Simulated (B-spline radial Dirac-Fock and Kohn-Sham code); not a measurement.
Elastic scattering of 111 keV positrons by the Mt atom

Level of theory: relativistic (Dirac) partial waves in the static field of the Dirac-Fock atom, without polarisation or absorption potentials; a radial B-spline solver.

Input file task.json (cfg lists n, l and occupation; rrms is the nuclear radius in fm):

```json
{"items": [{
  "Z": 109,
  "q": 0,
  "cfg": [[1, 0, 2], [2, 0, 2], [2, 1, 6], [3, 0, 2], [3, 1, 6], [3, 2, 10], [4, 0, 2], [4, 1, 6], [4, 2, 10], [4, 3, 14], [5, 0, 2], [5, 1, 6], [5, 2, 10], [5, 3, 14], [6, 0, 2], [6, 1, 6], [6, 2, 7], [7, 0, 2]],
  "A": 277,
  "rrms": 6.0196,
  "do": "elastic",
  "energies": [[111000.0, 1]],
  "theta": [5, 10, 15, 20, 25, 30, 35, 40, 45, 50, 55, 60, 65, 70, 75, 80, 85, 90, 95, 100, 105, 110, 115, 120, 125, 130, 135, 140, 145, 150, 155, 160, 165, 170, 175]
}]}
```

Launch: `python xray2_run.py task.json out`

```tsv
θ (°)	dσ/dΩ (Å²/sr)	Sherman function
5	0.891	0.000
10	0.0915	0.001
15	0.0233	0.002
20	0.00852	0.003
25	0.00379	0.004
30	0.00195	0.005
35	0.00111	0.007
40	0.000684	0.008
45	0.000445	0.009
50	0.000303	0.011
55	0.000214	0.012
60	0.000156	0.013
65	0.000117	0.015
70	9.03e-05	0.016
75	7.10e-05	0.017
80	5.70e-05	0.018
85	4.66e-05	0.018
90	3.87e-05	0.019
95	3.26e-05	0.019
100	2.79e-05	0.019
105	2.41e-05	0.019
110	2.12e-05	0.019
115	1.88e-05	0.018
120	1.68e-05	0.018
125	1.52e-05	0.017
130	1.39e-05	0.016
135	1.29e-05	0.015
140	1.20e-05	0.014
145	1.13e-05	0.012
150	1.07e-05	0.011
155	1.02e-05	0.009
160	9.87e-06	0.007
165	9.59e-06	0.006
170	9.40e-06	0.004
175	9.29e-06	0.002
```

The total elastic cross section is 0.292 Å², the first transport cross section 0.00132 Å² and the second, weighted with (3/2) sin²θ, 0.00325 Å². The mean deflection is ⟨1 − cos θ⟩ = 0.00451, and 0.041 % of the collisions scatter beyond 90°.

Values without a named source are computed, but for edge energies of neutral atoms, which are taken from tables.
